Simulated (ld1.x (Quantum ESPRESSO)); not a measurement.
# Pseudopotential generation for Cf (Z = 98): ultrasoft, BLYP, scalar-relativistic.

```
Element                 : Cf (Z = 98)
Generator               : ld1.x (Quantum ESPRESSO) 7.5
Type                    : ultrasoft
Functional              : BLYP
Relativity              : scalar-relativistic
Frozen core             : [Xe] 4f14 5d10 5f9
Valence charge          : 11
Reference configuration : 6s2 6p6 6d1 7s1.5 7p0 (charge +0.5)
Partial waves           : 6s (bound): rcut 0.60, rcutus 0.70 bohr; 7s (bound): rcut 0.60, rcutus 0.70 bohr; 6p (bound): rcut 2.20, rcutus 2.35 bohr; 7p (bound, empty): rcut 2.20, rcutus 2.35 bohr; 6d (bound): rcut 3.00, rcutus 3.70 bohr; 6d channel at 0.45 Ry: rcut 3.00, rcutus 3.70 bohr
Local potential         : all-electron potential smoothed inside 2.15 bohr (lloc = -2)
Core correction         : none
Augmentation charge     : PSQ, radius 0.65 bohr
```

All-electron outer shells of the reference configuration (BLYP, scalar-relativistic, ld1.x):

| shell | level (eV) | outermost node (bohr) | outermost maximum (bohr) |
| --- | --- | --- | --- |
| 6s | -63.06 | 0.69 | 1.18 |
| 6p | -30.03 | 0.79 | 1.42 |
| 5f | -11.19 | 0.38 | 0.86 |
| 7s | -7.29 | 1.54 | 3.05 |
| 6d | -4.53 | 0.94 | 2.18 |
| 7p | -3.16 | 1.98 | 4.44 |

(1) Does the generator finish with these settings?

Answers

(1) No. ld1.x (Quantum ESPRESSO) 7.5 stopped with "chargeps: negative rho": the pseudo-density turned negative during the self-consistent test, most likely because a state had been found with a wrong node count and its wave set to zero before. Before that it printed "Warning: n=1, l=0 expected 0 nodes, found 1".

Time and hardware: the run behind this lasted 0.19 s of wall time on one thread (processor not recorded).
